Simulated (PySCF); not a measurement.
Compound: C9H13F.
Atom-mapped SMILES: `[CH2:1]=[CH:2][C:3]1=[CH:4][C@@H:5]([F:6])[C@H:7]([CH2:8][CH3:9])[CH2:10]1`

Geometry (GFN2-xTB, Å), atoms numbered from 1 in this order:
```
atom  x, y, z in Å
C1    -3.609   -1.001    0.358
C2    -2.985   -0.148   -0.448
C3    -1.567    0.131   -0.417
C4    -0.913    0.934   -1.260
C5     0.554    0.978   -0.971
F6     1.029    2.279   -0.925
C7     0.697    0.281    0.395
C8     1.935   -0.606    0.508
C9     3.228    0.201    0.472
C10   -0.622   -0.492    0.577
H11   -3.085   -1.567    1.110
H12   -4.670   -1.167    0.291
H13   -3.546    0.398   -1.195
H14   -1.337    1.499   -2.071
H15    1.140    0.488   -1.762
H16    0.758    1.073    1.147
H17    1.932   -1.334   -0.307
H18    1.882   -1.159    1.449
H19    3.266    0.893    1.310
H20    3.300    0.778   -0.446
H21    4.090   -0.460    0.531
H22   -0.482   -1.550    0.338
H23   -1.000   -0.424    1.597
```

NICS is the negative of the GIAO shielding at a point without a nucleus: at the ring centre (0) and 1 Å above and below it (1); zz is the component along the ring normal. Level: GIAO PBE0/pcSseg-1 (PySCF, non-relativistic, gas phase) on the GFN2-xTB geometry, one conformer.

Ring bond lengths (Å), with Mayer bond orders in brackets: C3–C4 1.335 (1.74), C4–C5 1.496 (1.02), C5–C7 1.539 (0.98), C7–C10 1.541 (0.98), C10–C3 1.506 (1.02).

Problem. Give the NICS values of each ring in ppm.

Solution. 
```csv
ring,type,NICS(0),"NICS(1), two faces","NICS(1)zz, two faces",rms pucker (Å),"centre to ring atoms, mean (Å)"
C3–C4–C5–C7–C10,"5-membered carbocycle; formal bonds 1 double, 4 single",-2.3,-3.0 / -3.8,-0.3 / -1.6,0.08,1.26
```

Problem. What can be read from them?

Solution. 
- C3–C4–C5–C7–C10: mean NICS(1)zz -1.0 ppm, near zero. C5, C7, C10 have four or more neighbours, and the NICS criterion for π rings isn't applied.

Problem. What is the mean of the two in-plane components of NICS at the first NICS(1) probe listed for ring C3–C4–C5–C7–C10, 1 Å off the ring?

Solution. The isotropic value is a third of the trace: (3 × -3.0 − (-0.3))/2 = -4.3 ppm.

Problem. What are the shieldings of the ring atoms and their hydrogens in the same run (means over atoms taken as equivalent)?

Solution. 
```
atoms                      environment  σ isotropic (ppm)
   C3  fully substituted alkene carbon               34.9
   C4                 alkene CH carbon               47.3
   C5                   sp3 C–F carbon               79.0
   C7                    sp3 CH carbon              135.2
  C10                   allylic carbon              146.9
  H14                 vinylic hydrogen              25.67
  H15                 methine hydrogen              26.15
  H16                 methine hydrogen              29.45
  H22               methylene hydrogen              29.79
  H23               methylene hydrogen              28.88
```

The run took 2.0 min (with the writing of density and orbital grids) on Arm Neoverse N1, one thread, no GPU, shared host with 64 logical CPUs at a one-minute load of 60, and the process peaked at 1.1 GiB of memory. This is the whole shielding run at PBE0/pcSseg-1, SCF included.
